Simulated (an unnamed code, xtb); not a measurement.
**Two isomers of C5H7NSi**

We compare a, `C#C[Si](C)(C)C#N`, a singlet, with b, `C#CC[SiH2]CC#N`, a singlet. Both are isolated molecules in the gas phase, relaxed with B3LYP/def2-SVP, each in the lowest conformer that the search found.

Runs give these differences E(b) − E(a): GFN2-xTB −16.1 kcal/mol; HF/STO-3G +33.7 kcal/mol (at GFN2-xTB geometries); r2SCAN-D4/def2-SVP +23.7 kcal/mol (at GFN2-xTB geometries).

Which of the two would you expect CCSD(T)/def2-SVP + ΔMP2/def2-TZVPP electronic energies to favour?

Structure a; the calculation gives E(b) − E(a) = +29.0 kcal/mol.

Level by level:

```json
{"level": "GFN2-xTB", "geometry": "GFN2-xTB", "E(b) − E(a) (kcal/mol)": "−16.1", "departure from the last row (kcal/mol)": "−45.2", "job, with rough time for the two": "optimisation"}
{"level": "HF/STO-3G", "geometry": "GFN2-xTB", "E(b) − E(a) (kcal/mol)": "+33.7", "departure from the last row (kcal/mol)": "+4.6", "job, with rough time for the two": "single point, 0.44 s"}
{"level": "r2SCAN-D4/def2-SVP", "geometry": "GFN2-xTB", "E(b) − E(a) (kcal/mol)": "+23.7", "departure from the last row (kcal/mol)": "−5.3", "job, with rough time for the two": "single point, 5.1 s"}
{"level": "B3LYP/def2-SVP", "geometry": "B3LYP/def2-SVP", "E(b) − E(a) (kcal/mol)": "+23.0", "departure from the last row (kcal/mol)": "−6.0", "job, with rough time for the two": "optimisation, 47 s"}
{"level": "HF/def2-SVP", "geometry": "B3LYP/def2-SVP", "E(b) − E(a) (kcal/mol)": "+24.9", "departure from the last row (kcal/mol)": "−4.1", "job, with rough time for the two": "part of the CCSD(T) run"}
{"level": "MP2/def2-SVP", "geometry": "B3LYP/def2-SVP", "E(b) − E(a) (kcal/mol)": "+25.6", "departure from the last row (kcal/mol)": "−3.4", "job, with rough time for the two": "part of the CCSD(T) run"}
{"level": "CCSD(T)/def2-SVP", "geometry": "B3LYP/def2-SVP", "E(b) − E(a) (kcal/mol)": "+24.4", "departure from the last row (kcal/mol)": "−4.6", "job, with rough time for the two": "single point"}
{"level": "CCSD(T)/def2-SVP + ΔMP2/def2-TZVPP", "geometry": "B3LYP/def2-SVP", "E(b) − E(a) (kcal/mol)": "+29.0", "departure from the last row (kcal/mol)": "", "job, with rough time for the two": "single point, 79 s"}
```

As drawn, b has 2 C–C, 2 Si–H in place of 2 C–Si, 2 C–H.

GFN2-xTB puts the two in the other order. The largest departure from CCSD(T)/def2-SVP + ΔMP2/def2-TZVPP is that of GFN2-xTB, 45.2 kcal/mol. The last row adds to CCSD(T) the change of the MP2 difference between the two basis sets, here +4.6 kcal/mol, a large step that makes the value less sure.

With thermal terms from frequencies at re-optimised GFN2-xTB minima (ideal gas, soft modes damped towards free rotors, one conformer each, 298.15 K, 1 atm): on the last row, ΔE + ΔZPE = +26.8, ΔH = +26.0, ΔG = +27.7 kcal/mol.

The correlated steps freeze 11 core orbitals. Run with the unnamed code, xtb 6.7.1; the last row on 2 threads of Arm Neoverse V2 on a shared host.
